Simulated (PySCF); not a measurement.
A PySCF script (with the pyscf-properties extension) for the NMR shieldings of `B[AsH]BCOC`, C2H9AsB2O, on a GFN2-xTB geometry:

```python
import basis_set_exchange as bse
import numpy as np
from pyscf import gto, dft
from pyscf.prop import nmr

atoms = """
B     3.079431    0.586061    0.015527
As    1.948720   -0.981359    0.170482
B     0.749927   -0.391442   -1.236639
C    -0.776466   -0.105592   -0.947076
O    -1.062455   -0.258091    0.434773
C    -2.409361   -0.050259    0.758334
H     3.628302    0.801696   -0.998211
H     3.304702    1.283664    0.930179
H     1.188458   -0.698657    1.422530
H     1.115637   -0.311102   -2.348784
H    -1.056746    0.912497   -1.271769
H    -1.420428   -0.786356   -1.530811
H    -2.730124    0.967568    0.498395
H    -2.504304   -0.195425    1.833051
H    -3.059707   -0.765214    0.236796
"""
names = dict.fromkeys(["B", "As", "C", "O", "H"], "pcSseg-1")
basis = {el: gto.basis.parse(bse.get_basis(n, elements=[el], fmt="nwchem")) for el, n in names.items()}
mol = gto.M(atom=atoms, basis=basis, charge=0, verbose=0)
mf = dft.RKS(mol, xc="PBE0")
mf.grids.level = 2
mf.grids.alignment = dft.numint.BLKSIZE   # the property module wants whole blocks of grid points
mf.conv_tol = 1e-9
mf.kernel()

calc = nmr.RKS(mf)   # GIAO
C = mf.mo_coeff
Co = C[:, mf.mo_occ > 0]
resp = mf.gen_response(singlet=True, hermi=2)
def vind(x):   # induced exchange potential for any number of trial vectors
    d = np.einsum("pi,xij,qj->xpq", C, 2 * x.reshape(-1, C.shape[1], Co.shape[1]), Co, optimize=True)
    return np.einsum("xpq,pi,qj->xij", resp(d - d.transpose(0, 2, 1)), C, Co, optimize=True).ravel()
mo1, _ = nmr.rhf.solve_mo1(calc, with_cphf=vind)
sigma = calc.kernel(mo1)
for i, s in enumerate(sigma):   # ppm
    w = np.linalg.eigvalsh((s + s.T) / 2)
    print("%2d %-2s iso %8.1f  s11 %8.1f  s22 %8.1f  s33 %8.1f" % (i, mol.atom_pure_symbol(i), w.mean(), *w))
```

Problem. What does it print?

Solution. 
```
 0 B  iso     11.5  s11    -95.6  s22    -11.1  s33    141.2
 1 As iso   1358.0  s11    733.9  s22   1585.5  s33   1754.8
 2 B  iso     13.0  s11    -78.3  s22     -3.0  s33    120.5
 3 C  iso    106.6  s11     86.0  s22     90.8  s33    142.9
 4 O  iso    315.7  s11    295.2  s22    316.6  s33    335.3
 5 C  iso    123.9  s11     94.0  s22     95.0  s33    182.9
 6 H  iso     22.6  s11     12.8  s22     26.9  s33     28.3
 7 H  iso     22.8  s11     13.1  s22     26.4  s33     29.0
 8 H  iso     25.6  s11     18.6  s22     23.6  s33     34.6
 9 H  iso     22.9  s11     16.2  s22     26.0  s33     26.5
10 H  iso     28.0  s11     24.6  s22     26.1  s33     33.3
11 H  iso     27.9  s11     24.5  s22     26.0  s33     33.1
12 H  iso     28.4  s11     24.8  s22     25.9  s33     34.5
13 H  iso     27.8  s11     23.5  s22     25.7  s33     34.0
14 H  iso     28.4  s11     24.8  s22     25.8  s33     34.5
```

These numbers come from an equivalent density-fitted implementation of the same equations, which agrees with the script to about 0.01 ppm for H and up to a few tenths of a ppm for heavy atoms, so last digits may differ.

Relativistic effects, spin–orbit coupling among them, are left out; they matter for As and for the light atoms bonded to it.

Size and cost of the density-fitted run: 171 basis functions, 46 s wall time on 1 thread of an Arm Neoverse N1, shared host; peak memory 0.73 GiB.
